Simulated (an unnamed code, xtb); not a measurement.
One start relaxed at several levels (xtb for GFN2-xTB, else the unnamed code in def2-TZVP; the unnamed code runs unrestricted): C5H11Si (intended: SMILES C=[C][Si](C)(C)C), flat 2D drawing taken as the geometry.

```xyz
17

C      0.4773     1.9019    -2.0208
C      1.1807     0.5769    -1.0772
Si     0.2060    -0.2532     0.1482
C     -0.7688    -1.0833     1.3737
C      1.5810    -1.3040     0.5302
C     -1.1692     0.7977    -0.2338
H      1.0747     2.4108    -2.7720
H     -0.5550     2.2064    -1.8474
H     -1.3662    -1.5919     2.1246
H     -0.0059    -1.7838     1.6974
H     -1.6772    -0.5066     1.2330
H      2.4233    -1.9476     0.7643
H      1.0909    -1.8872     1.3040
H      2.1784    -0.7952    -0.2208
H     -2.0115     1.4414    -0.4679
H     -1.8651     0.3711     0.4834
H     -0.7935     1.4469    -1.0190
```
Charge 0, spin multiplicity 2.

Bonds are judged by distance (1.2 times the sum of covalent radii, 1.32 for bridging hydrogen, 1.5 where pieces are held stiffly; atoms across a flat four-ring of two O, N, S or halogen bridges, and doubly bridged s-block atoms, are not joined).

The multiplicity alone is fixed; the levels may sit in different spatial states.

```tsv
level	first stationary point	lowering from it (kcal/mol)	final structure	point group	C–C bonds (Å)	C–Si bonds (Å)	C–H bonds (Å)	lowest mode (cm⁻¹)	rough cost (core-s, shared machine)
GFN2-xTB	minimum	0.0	same bonds	Cs	1.292	1.841 to 1.919	1.085 to 1.090	56	-
PBE-D3(BJ)	not proven a minimum (small imaginary modes left: 11i cm⁻¹)	0.0	?	?	?	?	?	11i	2000
```

Problem. Estimate the withheld PBE-D3(BJ) entries.

Solution. 
- PBE-D3(BJ), final structure: complex of C4H8Si + CH3 (closest contact C···H 2.7 Å); one Si–CH3 bond broke and a hydrogen moved from another methyl group to the vinyl radical carbon, so the C4H8Si piece is the silene CH2=CH–Si(CH3)=CH2
- PBE-D3(BJ), point group: C1
- PBE-D3(BJ), C–C bonds (Å): 1.345
- PBE-D3(BJ), C–Si bonds (Å): 1.718 to 1.870
- PBE-D3(BJ), C–H bonds (Å): 1.087 to 1.100

The run left the plane of its flat start without a push: numerical noise or an electronic solution of lower symmetry broke it.
GFN2-xTB: This xTB method has no spin polarisation; the multiplicity only sets the occupations.
PBE-D3(BJ): Another start of this set ends 51.9 kcal/mol lower at this level (the intended structure, SMILES C=[C][Si](C)(C)C; Cs).
PBE-D3(BJ): At the end point <S²> = 0.75.
PBE-D3(BJ): Which piece holds the spin is not read from the run.
PBE-D3(BJ): Distances between the pieces and their soft modes are only loosely converged.
